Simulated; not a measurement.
Reactions of B$_{3}$H$_{5}$Se, SMILES `BBB[SeH]`.

Calculated with an electronic-structure code (gas phase, PBE0-D4/def2-TZVP geometries, no zero-point term in ΔE). CBS: MP2 limit from def2 TZ/QZ plus the TZ coupled-cluster correction, frozen cores. This one scheme is used for every species. DFT in def2-TZVPP. For Se outer-core shells are correlated without core-valence functions, which leaves a few kJ/mol of doubt a bond. Scalar relativity is left out up to krypton. One conformer a species, not always the lowest.

```
                                         reaction  ωB97X-V (kcal/mol)  ωB97M-V (kcal/mol)  CCSD(T)/CBS(def2) (kcal/mol)
              `BBB[SeH]` + NH₃ → `BBN` + `B[SeH]`               -27.5               -28.2                         -27.4
  `BBB[SeH]` + `N[SiH3]` → `[SiH3]NB[SeH]` + `BB`               -24.7               -25.3                         -24.8
`BBB[SeH]` + `C=CC(F)F` → `BBC(F)C=C` + `FB[SeH]`               -36.3               -38.0                         -38.1
       `BBB[SeH]` + ethylene → `BBC=C` + `B[SeH]`                -2.2                -2.6                          -2.7
`BBB[SeH]` + acetaldehyde → `BBC(C)=O` + `B[SeH]`                 1.6                 1.3                           1.2
```

Largest T1 diagnostic: 0.019, for `BBC(C)=O`.

Wall times of runs on species here (4 to 13 atoms): PBE0-D4/def2-TZVPP single point (14 runs), 0.46 to 3.9 s each; PBE0-D4/def2-TZVP vibrational analysis (12 runs), 7.5 s to 3.7 min each. They ran on 2 to 4 threads of various AMD EPYC and Arm Neoverse processors (where recorded). Some hosts were shared, so the times are rough. The program was a development build.
